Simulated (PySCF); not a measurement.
C6H6O2.
SMILES with atom numbers: `[CH3:1][c:2]1[cH:3][c:4](=[O:5])[cH:6][cH:7][o:8]1`

Structure used (GFN2-xTB), in Å, numbered top down from 1:
```xyz
14
C6H6O2 angstrom
C     -2.1765   -0.3747   -0.2578
C     -0.7132   -0.1202   -0.0962
C     -0.0216   -0.2826    1.0462
C      1.4111   -0.0133    1.1304
O      2.0689   -0.1484    2.1467
C      1.9671    0.4385   -0.1469
C      1.1845    0.5655   -1.2256
O     -0.1311    0.3024   -1.2422
H     -2.6098   -0.7102    0.6783
H     -2.3378   -1.1320   -1.0235
H     -2.6765    0.5365   -0.5824
H     -0.5199   -0.6211    1.9401
H      3.0190    0.6650   -0.1947
H      1.5350    0.8940   -2.1945
```

Probes without a nucleus sit at each ring's centroid and 1 Å off its mean plane on both sides; NICS is minus the shielding there, NICSzz its component along the normal. Level: GIAO PBE0/pcSseg-1 (PySCF, non-relativistic, gas phase) on the GFN2-xTB geometry, one conformer.

Ring bond lengths (Å), with Mayer bond orders in brackets: C2–C3 1.345 (1.59), C3–C4 1.460 (1.09), C4–C6 1.465 (1.08), C6–C7 1.339 (1.70), C7–O8 1.342 (1.05), O8–C2 1.353 (1.01).

Problem. What do the NICS probes read (ppm)?

Solution. 
| ring | type | NICS(0) | NICS(1), two faces | NICS(1)zz, two faces | rms pucker (Å) | centre to ring atoms, mean (Å) |
| --- | --- | --- | --- | --- | --- | --- |
| C2–C3–C4–C6–C7–O8 | 6-membered ring with O; bonds drawn aromatic by RDKit's count | -0.1 | -3.9 / -3.9 | -6.8 / -6.8 | 0.00 | 1.38 |

Problem. What do they say, and how far can they be read as aromaticity?

Solution. 
- C2–C3–C4–C6–C7–O8: mean NICS(1)zz -6.8 ppm, shielded. That is too small in size for a clear verdict by the NICS criterion.

Problem. What does the geometric index give? HOMA = 1 − mean of α(R − Ropt)² over the ring bonds, with Krygowski's 1993 parameters (CC: Ropt 1.388 Å, α 257.7 Å⁻²; CO: Ropt 1.265 Å, α 157.38 Å⁻²).

Solution. 
- C2–C3–C4–C6–C7–O8: HOMA -0.02; the largest term is that of C4–C6, α(R − Ropt)² = 1.51. The geometric and the magnetic index point the same way.

Problem. What field does 14.1 T along the ring normal induce along that normal at the first NICS(1) probe listed for ring C2–C3–C4–C6–C7–O8, 1 Å off the ring?

Solution. NICSzz × B0 = -6.8 ppm × 14.1 T = -96 μT, against the applied field.

Problem. Give the inner angles of the rings and the Hirshfeld charges of the ring atoms.

Solution. 
- C2–C3–C4–C6–C7–O8: C2 122.4° (+0.102 e), C3 122.1° (-0.088 e), C4 112.3° (+0.111 e), C6 120.7° (-0.079 e), C7 124.4° (+0.048 e), O8 118.2° (-0.054 e); sum 720.0° against 720° for a flat convex ring.

The PBE0/pcSseg-1 NMR shielding run behind this (14 atoms in its input) took 15 s of wall time on one thread (processor not recorded).
